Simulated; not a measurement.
`FC#[C][GeH3]` + `CN[SiH2]F` → `C[N]([GeH3])[SiH2]F` + `C#CF` at 500 K and 1 bar (ligand exchange at a Ge–C bond).

Isolated molecules relaxed with PBE0-D4/def2-TZVP; ΔE leaves out vibrations. CCSD(T)/CBS is the MP2 limit (def2-TZVPP, def2-QZVPP) plus CCSD(T) − MP2 in def2-TZVPP, frozen cores. This one scheme is used for every species. For Ge outer-core shells are correlated without core-valence functions, which leaves a few kJ/mol of doubt a bond. Scalar relativity is left out up to krypton. Each species was taken in one conformer, which may not be the lowest.

```csv
species,CCSD(T)/CBS energy (Eh),H − E (kJ/mol),S (J/(mol·K))
`FC#[C][GeH3]`,-2253.70460,129.0,353.3
`CN[SiH2]F`,-485.32263,236.7,372.4
`C[N]([GeH3])[SiH2]F`,-2562.63827,287.2,460.5
`C#CF`,-176.38388,76.5,257.9
```

H − E and S are ideal-gas, rigid-rotor, harmonic terms from PBE0-D4/def2-TZVP, for one conformer and one mirror image of each species. 1 Eh = 2625.50 kJ/mol, R = 8.31446 J/(mol·K).

Question: By hand: ΔE, ΔH, ΔS and ΔG.

Answer: ΔE = (-2562.63827) + (-176.38388) − (-2253.70460) − (-485.32263) = 0.00508 Eh = 13.3 kJ/mol. Δ(H − E) = 287.2 + 76.5 − 129.0 − 236.7 = -2.0, so ΔH = 11.3 kJ/mol. ΔS = 460.5 + 257.9 − 353.3 − 372.4 = -7.3 J/(mol·K). ΔG = 11.3 − 500 × (-7.3)/1000 = 15.0 kJ/mol.

Question: By hand: the equilibrium constant, and the temperature at which ΔG would vanish if ΔH and ΔS stayed fixed.

Answer: log₁₀ K = −ΔG/(RT ln 10) = -1.6. ΔH and −TΔS have one sign here, so there is no such temperature.

The number of gas molecules stays the same, so ΔS is small and ΔH decides. A doubt of 5 kJ/mol in ΔE shifts log₁₀ K by 0.5 here. Other conformers and mirror images would add mixing entropy, several J/(mol·K) or more a flexible species. Modes under 60 cm⁻¹, often nearly free rotors, make the harmonic entropy too high. These are equilibria of isolated gas molecules and say nothing of rates. Largest T1 diagnostic: 0.013 (customary marks: 0.02 for closed shells, 0.045 for open ones).

ΔS is within the doubt of such terms, so its sign, and with it that verdict, could turn.

Wall-clock times of runs on species here (4 to 13 atoms): PBE0-D4/def2-TZVPP single point (4 runs), 1.8 to 11 s each on 2 threads, plus one NVIDIA H100 GPU for one of the runs; CCSD(T)/def2-QZVPP single point, 16 s on one NVIDIA H100 GPU, with 2 threads; MP2/def2-QZVPP single point (3 runs), 10 to 23 s each on 2 threads, plus one NVIDIA H100 GPU for one of the runs; PBE0-D4/def2-TZVP vibrational analysis (4 runs), 20 s to 3.2 min each on 2 threads, plus one NVIDIA H100 GPU for one of the runs. They ran on AMD EPYC 7R13 or Intel Xeon 6975P-C (where recorded). Some hosts and some GPUs were shared, so the times are rough. The program was a development build.
